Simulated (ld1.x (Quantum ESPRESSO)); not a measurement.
Pseudopotential generation for arsenic (As): PAW, LDA (PZ), scalar-relativistic.

The input file (ld1.x (Quantum ESPRESSO) 7.5):

```
&input
   title='As', zed=33., rel=1, dft='PZ', iswitch=3,
   config='[Ar] 3d10 4s2 4p3',
   nld=3, rlderiv=1.80, eminld=-12.0, emaxld=5.0, deld=0.04
 /
 &inputp
   pseudotype=3, lpaw=.true., tm=.true., lloc=-1, rcloc=1.60,
   nlcc=.false.,
   which_augfun='PSQ', rmatch_augfun_nc=.true.,
   file_pseudopw='As.UPF', file_wfcaegen='ae.wfc', file_wfcncgen='nc.wfc', file_beta='beta', file_chi='chi', file_wfcusgen='us.wfc'
 /
6
4S  1  0   2.00   0.00  1.45  1.65  0.0
4S  1  0   0.00   0.75  1.45  1.65  0.0
3P  2  1   6.00   0.00  0.85  1.00  0.0
4P  3  1   3.00   0.00  0.85  1.00  0.0
3D  3  2  10.00   0.00  0.65  0.80  0.0
3D  3  2   0.00  -1.50  0.65  0.80  0.0
 &test
   configts(1)='3p6 3d10 4s2 4p3'
 /
```

Command:

```bash
ld1.x < As.in > As.out
```

Resulting log (shortened: banner, matrices, multipoles, cross overlaps and the repeated all-electron block are left out):

```
Program LD1 v.7.5
     --------------------------- All-electron run ----------------------------

     As
     scalar relativistic calculation

     atomic number is 33.00
     dft =PZ   lsd =0 sic =0 latt =0  beta=0.20 tr2=1.0E-14
     Exchange-correlation= PZ
                           (   1   1   0   0   0   0   0)
     mesh =1209 r(mesh) =  99.83237 a.u. xmin = -7.00 dx = 0.01250
     1 Ry =  13.60569312 eV, c = 137.03599908

     n l     nl                  e(Ry)          e(Ha)          e(eV)
     1 0     1S 1( 2.00)      -859.8456      -429.9228    -11698.7957
     2 0     2S 1( 2.00)      -109.0973       -54.5486     -1484.3438
     2 1     2P 1( 6.00)       -95.7674       -47.8837     -1302.9813
     3 0     3S 1( 2.00)       -13.9278        -6.9639      -189.4976
     3 1     3P 1( 6.00)        -9.8057        -4.9028      -133.4130
     3 2     3D 1(10.00)        -3.0056        -1.5028       -40.8935
     4 0     4S 1( 2.00)        -1.0806        -0.5403       -14.7027
     4 1     4P 1( 3.00)        -0.3930        -0.1965        -5.3475

     final scf error:  7.8E-15 reached in  28 iterations

     Etot =   -4515.501452 Ry,   -2257.750726 Ha,  -61436.527055 eV

     Ekin =    4600.780690 Ry,    2300.390345 Ha,   62596.810194 eV
     Encl =  -10890.482353 Ry,   -5445.241176 Ha, -148172.560854 eV
     Eh   =    1935.205793 Ry,     967.602896 Ha,   26329.816144 eV
     Exc  =    -161.005582 Ry,     -80.502791 Ha,   -2190.592539 eV

     normalization and overlap integrals

     s(1S/1S) =  1.000000  <r> =   0.0456  <r2> =    0.0028  r(max) =   0.0299
     s(2S/2S) =  1.000000  <r> =   0.2031  <r2> =    0.0486  r(max) =   0.1701
     s(2P/2P) =  1.000000  <r> =   0.1774  <r2> =    0.0385  r(max) =   0.1358
     s(3S/3S) =  1.000000  <r> =   0.5995  <r2> =    0.4144  r(max) =   0.5239
     s(3P/3P) =  1.000000  <r> =   0.6180  <r2> =    0.4492  r(max) =   0.5239
     s(3D/3D) =  1.000000  <r> =   0.6789  <r2> =    0.5836  r(max) =   0.4740
     s(4S/4S) =  1.000000  <r> =   1.9315  <r2> =    4.3058  r(max) =   1.6136
     s(4P/4P) =  1.000000  <r> =   2.5451  <r2> =    7.6983  r(max) =   1.9709

     ------------------------ End of All-electron run ------------------------

     --------------------- Generating PAW atomic setup --------------------

      Generating local potential from pseudized AE potential:
      Matching radius rcloc =   1.6000

      Local pseudo, rcloc= 1.614 Estimated cut-off energy=     9.43 Ry

      Computing core charge for PAW:

       r > 0.27 : true rho core
       r < 0.27 : rho core = a sin(br)/r    a= 121.05  b=   9.61

      Integrated core pseudo-charge :   6.64
      Wfc-us  4S rcutus= 1.654  Estimated cut-off energy=    16.40 Ry
      Wfc-us  4S rcutus= 1.654  Estimated cut-off energy=    19.65 Ry
      Wfc-us  3P rcutus= 1.003  Estimated cut-off energy=    83.71 Ry
      Wfc-us  4P rcutus= 1.003  Estimated cut-off energy=   156.78 Ry
      Wfc-us  3D rcutus= 0.801  Estimated cut-off energy=   179.42 Ry
      Wfc-us  3D rcutus= 0.801  Estimated cut-off energy=   187.42 Ry

     Required augmentation: PSQ   radius:    1.650000

     Q pseudized with Bessel functions
     Expected ecutrho=     993.1800 due to l1=  2   l2=  2

     Estimated PAW energy = -636.790072 Ryd

     ------------------- End of pseudopotential generation -------------------

     Computing logarithmic derivative in   1.79456
     Computing logarithmic derivative in   1.79456
     Computing the partial wave expansion
     R is outside the sphere for l=    0 j= 0.00
     R is outside the sphere for l=    0 j= 0.00
     R is outside the sphere for l=    1 j= 0.00
     R is outside the sphere for l=    1 j= 0.00
     R is outside the sphere for l=    2 j= 0.00
     R is outside the sphere for l=    2 j= 0.00

     ---------------------- Testing the pseudopotential ----------------------

     As
     scalar relativistic calculation

     atomic number is 33.00   valence charge is 21.00
     dft = SLA  PZ   NOGX NOGC   lsd =0 sic =0 latt =0  beta=0.20 tr2=1.0E-14
     mesh =1209 r(mesh) =  99.83237 xmin = -7.00 dx = 0.01250

     n l     nl             e AE (Ry)        e PS (Ry)    De AE-PS (Ry)
     2 1     3P   1( 6.00)       -9.80568       -9.80552       -0.00016
     3 2     3D   1(10.00)       -3.00561       -3.00547       -0.00015
     1 0     4S   1( 2.00)       -1.08063       -1.08061       -0.00002
     3 1     4P   1( 3.00)       -0.39303       -0.39302       -0.00001

     eps = 1.4E-15  iter =  6

     Etot =   -4515.501452 Ry,   -2257.750726 Ha,  -61436.527055 eV
     Etotps =  -636.790078 Ry,    -318.395039 Ha,   -8663.970386 eV

     Ekin =     630.861998 Ry,     315.430999 Ha,    8583.314742 eV
     Encl =   -1558.117618 Ry,    -779.058809 Ha,  -21199.270162 eV
     Ehrt =     451.471430 Ry,     225.735715 Ha,    6142.581731 eV
     Ecxc =    -161.005888 Ry,     -80.502944 Ha,   -2190.596698 eV

     ---------------------- End of pseudopotential test ----------------------
```

Generation and configuration tests took about 2.9 s on one core of a shared server CPU.
